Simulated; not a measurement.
Reactions of C2H7NOSi, SMILES `CNC(=O)[SiH3]`.

Program: an electronic-structure code. Geometries: PBE0-D4/def2-TZVP. ΔE: electronic, gas phase. CCSD(T)/CBS adds triple-zeta CCSD(T) − MP2 to the extrapolated MP2 energy (def2 sets, frozen cores). This one scheme is used for every species. Functionals use def2-TZVPP. One conformer a species, not always the lowest.

| reaction | r2SCAN-D4 (kcal/mol) | MP2/CBS(def2) (kcal/mol) |
| --- | --- | --- |
| `CNC(=O)[SiH3]` → `CN1C[SiH]1O` | -10.8 | -17.8 |
| `CNC(=O)[SiH3]` + `N=C1C[SiH2]1` → `[SiH3]/N=C1\C[SiH2]1` + `CNC=O` | -12.0 | -13.4 |
| `CNC(=O)[SiH3]` + NH₃ → `CNC(N)=O` + SiH₄ | -5.1 | -3.2 |
| `CNC(=O)[SiH3]` + `N[Si](O)([SiH3])Cl` → `N[Si]([SiH3])(Cl)O[SiH3]` + `CNC=O` | -28.1 | -30.0 |

Q: Give the CCSD(T)/CBS values in the same order. (Best estimate.)

A: the program gave: -14.3, -11.9, -3.5, -29.2 kcal/mol.

Largest T1 diagnostic: 0.016, for `CNC(=O)[SiH3]`.

Wall-clock times of runs on species here: PBE0-D4/def2-TZVP vibrational analysis (7 runs), 7.5 s to 3 min each. They ran on 2 to 4 threads of various AMD EPYC, Arm Neoverse and Intel Xeon processors (where recorded). Some shared hosts; development build.
